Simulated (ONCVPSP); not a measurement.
# Building the ONCV potential for Cm (Z = 96) (PBEsol, scalar-relativistic).

ONCVPSP 4.0.1 input, shortened (lines: element, Z, core and valence counts, functional; n l f; lmax; l rc ep ncon nbas qcut; lloc lpopt rc5 dvloc0; l nproj debl; icmod fcfact rcfact), PBEsol, scalar-relativistic:

```
  Cm 96.00   13    3  -116133      upf
    1    0    2.00
    2    0    2.00
    2    1    6.00
    3    0    2.00
    3    1    6.00
    3    2   10.00
    4    0    2.00
    4    1    6.00
    4    2   10.00
    4    3   14.00
    5    0    2.00
    5    1    6.00
    5    2   10.00
    5    3    7.00
    6    0    2.00
    6    1    6.00
    3
    0    2.00    0.00    3    7    7.30
    1    2.20    0.00    4    8    7.60
    2    1.90    0.10    3    7    4.60
    3    1.00    0.00    4    7   11.70
    4    5    0.75    3.00
    0    2    3.00
    1    3    2.90
    2    2    1.30
    3    2    3.40
    1    0.40    0.00
```

(1) Does this generation succeed?

Results:

(1) No. ONCVPSP 4.0.1 stopped with "ERROR pspot: first pseudo wave function has node, program will stop": the optimised pseudo-wave of the first projector has a node, so the radial equation cannot be inverted for a potential. It happened in the s channel.

Time and hardware: the ONCVPSP run behind this lasted 0.26 s of wall time on one thread (processor not recorded).
